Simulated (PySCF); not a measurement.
The numbers below are computed, except where a source is named.
**Ge3H6OF**

Ge3H6OF is a small molecule (built as: Ge site whose three back bonds go to GeH3, GeH3, F; end group O), neutral, doublet. The structure, one conformer, was relaxed in the gas phase by PBE0-D3(BJ)/def2-SVP. No frequency run checks that it is a minimum.

SMILES: [O][Ge]([F])([GeH3])[GeH3]

```xyz
11

Ge    0.381   -0.217    0.706
Ge   -1.765    0.936    0.796
Ge    1.430   -0.740   -1.432
F     1.521    0.765    1.609
O     0.140   -1.764    1.498
H    -2.738    0.205   -0.142
H    -2.286    0.919    2.238
H    -1.548    2.380    0.317
H     0.401   -1.482   -2.297
H     2.666   -1.615   -1.183
H     1.831    0.584   -2.101
```
Atom numbers follow the order of the file, from 1.

EPR values by unrestricted B3LYP, IGLO-III on F O, def2-TZVP-core on Ge, pcH-1 on H (-core: s and p functions uncontracted, three tight s functions added).

(1) Predict g and the largest hyperfine couplings. Where does the spin sit?

(2) How do the isotropic couplings move with BHandHLYP?

Results:

(1) g = 2.0041, 2.0171, 2.0242. The spin sits on O5 (84 %, bonded to 1 Ge) by Mulliken populations.
| atom | isotope | isotropic (MHz) | dipolar, principal values (MHz) |
| --- | --- | --- | --- |
| O5 | 17O | -38.6 | -231.3, 115.1, 116.2 |
| Ge3 | 73Ge | -26.1 | -10.2, 5.0, 5.2 |
| Ge2 | 73Ge | -25.6 | -10.0, 4.9, 5.1 |
| F4 | 19F | -21.7 | -12.2, -3.0, 15.2 |
| Ge1 | 73Ge | 30.3 | -1.7, 0.4, 1.3 |
| H11 | 1H | 24.2 | -1.7, 0.0, 1.7 |

(2) O5 -38.6 to -62.1 MHz, Ge3 -26.1 to -20.8 MHz, Ge2 -25.6 to -20.5 MHz, F4 -21.7 to -25.0 MHz.

Hyperfine couplings lack scalar relativity, which matters from Cu on.

The 2 runs behind this took 28 min in all, one thread each of Arm Neoverse V1 on a shared host, launched as `OMP_NUM_THREADS=1 python cluster_run.py task.json out`.
